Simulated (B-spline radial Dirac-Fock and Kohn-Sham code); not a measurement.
Core and valence levels of Ac⁺

System: the Ac⁺ ion, [Rn] 5f1 7s1 (an excited configuration); nuclear rms radius 5.6697 fm (A = 227).

Method: Dirac-Fock energy differences between relaxed states, corrected for Breit and QED terms. Computed with a radial atomic solver. Correlation energy is missing from these numbers. Energies are counted from the vacuum level. Subshells whose hole state is unreliable or did not converge are left out.

All terms are in eV, carry their sign (relaxation lowers the binding energy) and add up to the binding energy; ⟨r⟩ is the mean radius of the orbital in the initial state.

| subshell | −ε (Koopmans) | relaxation | Breit | self-energy | vacuum polarisation | binding energy | ⟨r⟩ (bohr) |
| --- | --- | --- | --- | --- | --- | --- | --- |
| K (1s) | 107519.1 | -102.64 | -427.60 | -298.74 | 71.17 | 106761.3 | 0.014 |
| L1 (2s) | 20012.3 | -61.89 | -52.04 | -47.72 | 10.89 | 19861.5 | 0.059 |
| L2 (2p1/2) | 19247.2 | -67.47 | -86.12 | -3.40 | 1.11 | 19091.4 | 0.048 |
| L3 (2p3/2) | 15993.3 | -62.01 | -47.17 | -4.27 | -0.34 | 15879.5 | 0.058 |
| M1 (3s) | 5072.3 | -35.33 | -10.06 | -11.18 | 2.53 | 5018.2 | 0.154 |
| M2 (3p1/2) | 4726.3 | -36.83 | -17.11 | -1.06 | 0.28 | 4671.6 | 0.146 |
| M3 (3p3/2) | 3975.2 | -33.83 | -8.67 | -1.10 | -0.10 | 3931.5 | 0.163 |
| M4 (3d3/2) | 3424.8 | -37.40 | -7.46 | 0.75 | -0.12 | 3380.6 | 0.141 |
| M5 (3d5/2) | 3271.1 | -36.39 | -4.86 | 0.35 | -0.11 | 3230.1 | 0.146 |
| N1 (4s) | 1306.0 | -16.57 | -2.19 | -2.91 | 0.66 | 1285.0 | 0.337 |
| N2 (4p1/2) | 1150.8 | -16.67 | -3.86 | -0.21 | 0.07 | 1130.1 | 0.337 |
| N3 (4p3/2) | 955.9 | -15.07 | -1.64 | -0.22 | -0.04 | 938.9 | 0.371 |
| N4 (4d3/2) | 705.9 | -15.26 | -1.13 | 0.23 | -0.04 | 689.7 | 0.370 |
| N5 (4d5/2) | 669.5 | -14.78 | -0.52 | 0.14 | -0.04 | 654.3 | 0.381 |
| N6 (4f5/2) | 340.7 | -15.37 | 0.11 | 0.20 | -0.03 | 325.6 | 0.375 |
| N7 (4f7/2) | 331.6 | -15.11 | 0.38 | 0.16 | -0.03 | 317.0 | 0.381 |
| O1 (5s) | 295.5 | -6.95 | -0.41 | -0.66 | 0.15 | 287.6 | 0.720 |
| O2 (5p1/2) | 234.7 | -6.64 | -0.73 | -0.01 | 0.01 | 227.3 | 0.753 |
| O3 (5p3/2) | 191.1 | -5.91 | -0.24 | -0.02 | -0.01 | 185.0 | 0.829 |
| O4 (5d3/2) | 99.14 | -5.13 | -0.08 | 0.07 | -0.01 | 93.99 | 0.948 |
| O5 (5d5/2) | 92.68 | -4.91 | 0.02 | 0.05 | -0.01 | 87.84 | 0.977 |
| O6,7 (5f) | 6.67 | -1.02 | 0.07 | 0.03 | 0.00 | 5.74 | 2.292 |
| P2 (6p1/2) | 34.72 | -1.69 | -0.11 | 0.01 | 0.00 | 32.93 | 1.839 |
| P3 (6p3/2) | 27.51 | -1.31 | -0.03 | 0.01 | 0.00 | 26.17 | 2.071 |
| Q1 (7s) | 9.94 | -0.11 | -0.01 | -0.02 | 0.00 | 9.81 | 4.344 |

For the deepest level, K (1s), the Breit terms make up -0.401 % of the binding energy, QED -0.213 % and orbital relaxation -0.096 %.

Spin-orbit splittings: 2p 3211.8 eV, 3p 740.2 eV, 3d 150.5 eV, 4p 191.2 eV, 4d 35.43 eV, 4f 8.58 eV, 5p 42.35 eV, 5d 6.16 eV.
